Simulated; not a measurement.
Reactions of C₃H₇FSi, SMILES `C=C[SiH](C)F`.

Calculated with an electronic-structure code (gas phase, PBE0-D4/def2-TZVP geometries, no zero-point term in ΔE). CCSD(T)/CBS adds triple-zeta CCSD(T) − MP2 to the extrapolated MP2 energy (def2 sets, frozen cores). This one scheme is used for every species. DFT in def2-TZVPP. For Br outer-core shells are correlated without core-valence functions, which leaves a few kJ/mol of doubt a bond. Scalar relativity is left out up to krypton. Each species was taken in one conformer, which may not be the lowest. Close contacts that the SMILES don't draw, and that count in the energies: H···B 1.41 Å in `BrC1BB1`; H···B 1.47 Å in `CC1BB1`.

```json
{"reaction": "`C=C[SiH](C)F` + `CO[SiH](F)S[SiH2]Cl` → `C=C[SiH](F)S[SiH2]Cl` + `CO[SiH](C)F`", "r2SCAN-D4 (kJ/mol)": "-11", "CCSD(T)/CBS(def2) (kJ/mol)": "-9"}
{"reaction": "`C=C[SiH](C)F` + `CO[Si@@H](O)[Si@@H](O)Cl` → `CO[SiH](C)F` + `C=C[Si@H](O)[Si@@H](O)Cl`", "r2SCAN-D4 (kJ/mol)": "-11", "CCSD(T)/CBS(def2) (kJ/mol)": "-10"}
{"reaction": "`C=C[SiH](C)F` → `C=C(F)C[SiH3]`", "r2SCAN-D4 (kJ/mol)": "231", "CCSD(T)/CBS(def2) (kJ/mol)": "245"}
{"reaction": "`C=C[SiH](C)F` + `CC(=O)O[SiH](F)F` → `C[SiH](F)[SiH](F)F` + `C=COC(C)=O`", "r2SCAN-D4 (kJ/mol)": "189", "CCSD(T)/CBS(def2) (kJ/mol)": "203"}
{"reaction": "`C=C[SiH](C)F` + `BrC1BB1` → `C=C[SiH](F)Br` + `CC1BB1`", "r2SCAN-D4 (kJ/mol)": "-80", "CCSD(T)/CBS(def2) (kJ/mol)": "-87"}
{"reaction": "`C=C[SiH](C)F` + `OCF` → `C[SiH](F)OCF` + ethylene", "r2SCAN-D4 (kJ/mol)": "-102", "CCSD(T)/CBS(def2) (kJ/mol)": "-102"}
{"reaction": "`C=C[SiH](C)F` + `BB[O][AlH2]` → `BBO[SiH](C)F` + `C=[CH][AlH2]`", "r2SCAN-D4 (kJ/mol)": "31", "CCSD(T)/CBS(def2) (kJ/mol)": "29"}
{"reaction": "`C=C[SiH](C)F` → `C=C(C)[SiH2]F`", "r2SCAN-D4 (kJ/mol)": "44", "CCSD(T)/CBS(def2) (kJ/mol)": "45"}
{"reaction": "`C=C[SiH](C)F` + CH₃NH₂ → `CN[SiH](C)F` + ethylene", "r2SCAN-D4 (kJ/mol)": "-65", "CCSD(T)/CBS(def2) (kJ/mol)": "-66"}
{"reaction": "`C=C[SiH](C)F` → `C[Si]F` + ethylene", "r2SCAN-D4 (kJ/mol)": "219", "CCSD(T)/CBS(def2) (kJ/mol)": "204"}
```

Largest T1 diagnostic: 0.014, for `C=COC(C)=O`.

Wall times of runs on species here (6 to 14 atoms): PBE0-D4/def2-TZVPP single point (23 runs), 0.5 to 8.5 s each on 2 to 4 threads, plus one NVIDIA H100 GPU for 5 of the runs; PBE0-D4/def2-TZVP vibrational analysis (16 runs), 12 s to 3.7 min each on 2 to 4 threads, plus one NVIDIA H100 GPU for 2 of the runs. They ran on various AMD EPYC, Arm Neoverse and Intel Xeon processors (where recorded). Some hosts and some GPUs were shared with other jobs. The program was a development build.
